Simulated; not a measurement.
`CC[B]1[CH2][AlH]1` + `CCCCO` → `CCCCOC` + `C[B]1[CH2][AlH]1`  (substitution at a C–C bond)

Program: an electronic-structure code. Geometries: PBE0-D4/def2-TZVP. ΔE: electronic, gas phase. CCSD(T)/CBS is the MP2 limit (def2-TZVPP, def2-QZVPP) plus CCSD(T) − MP2 in def2-TZVPP, frozen cores. Functionals use def2-TZVPP. B3LYP here is the variant with VWN-RPA as its local correlation; programs differ in this. One conformer a species, not always the lowest. Close contacts that the SMILES don't draw, and that count in the energies: H···Al 1.95 Å in `CC[B]1[CH2][AlH]1`; H···Al 1.95 Å in `C[B]1[CH2][AlH]1`.

```
             level  ΔE (kcal/mol)  difference from CCSD(T)/CBS
            PBE-D4            6.5                         -1.2
         r2SCAN-D4            6.3                         -1.4
           PBE0-D4            7.0                         -0.7
          B3LYP-D4            5.8                         -1.9
           ωB97X-V            6.3                         -1.4
           ωB97M-V            6.8                         -0.9
            B2PLYP            6.2                         -1.5
               PBE            6.2                         -1.5
            r2SCAN            6.2                         -1.5
              PBE0            6.8                         -0.9
             B3LYP            5.3                         -2.4
     HF/def2-TZVPP            4.9                         -2.8
    MP2/def2-TZVPP            8.2                          0.5
SCS-MP2/def2-TZVPP            7.2                         -0.5
   CCSD/def2-TZVPP            7.1                         -0.6
CCSD(T)/def2-TZVPP            7.2                         -0.5
     HF/def2-QZVPP            4.8                         -2.9
    MP2/def2-QZVPP            8.5                          0.8
SCS-MP2/def2-QZVPP            7.6                         -0.1
      HF/CBS(def2)            4.8                         -2.9
     MP2/CBS(def2)            8.7                          1.0
    CCSD/CBS(def2)            7.6                         -0.1
       CCSD(T)/CBS            7.7                            0
```

Largest T1 diagnostic among the species: 0.013.

In def2-TZVPP, CCSD(T) changes the Hartree–Fock value by +2.3 kcal/mol (the triples alone add +0.1 kcal/mol) and MP2 changes it by +3.3 kcal/mol.

CCSD(T)/CBS has its own doubt, a few kJ/mol and more with outer-core shells, so smaller differences from it don't rank the levels.

Wall times of runs on species here (10 to 18 atoms): PBE-D4/def2-TZVPP single point (4 runs), 2 to 3.9 s each on 2 to 4 threads, plus one NVIDIA H100 GPU for one of the runs; r2SCAN-D4/def2-TZVPP single point (4 runs), 3 to 6.5 s each on 2 to 4 threads, plus one NVIDIA H100 GPU for one of the runs; PBE0-D4/def2-TZVP relaxation (4 runs), 17 to 29 s each on 2 to 4 threads, plus one NVIDIA H100 GPU for one of the runs; PBE0-D4/def2-TZVP vibrational analysis (2 runs), 2.8 to 3.7 min each on 2 to 4 threads. They ran on various AMD EPYC, Arm Neoverse and Intel Xeon processors. The hosts and some GPUs were shared with other jobs. The program was a development build.
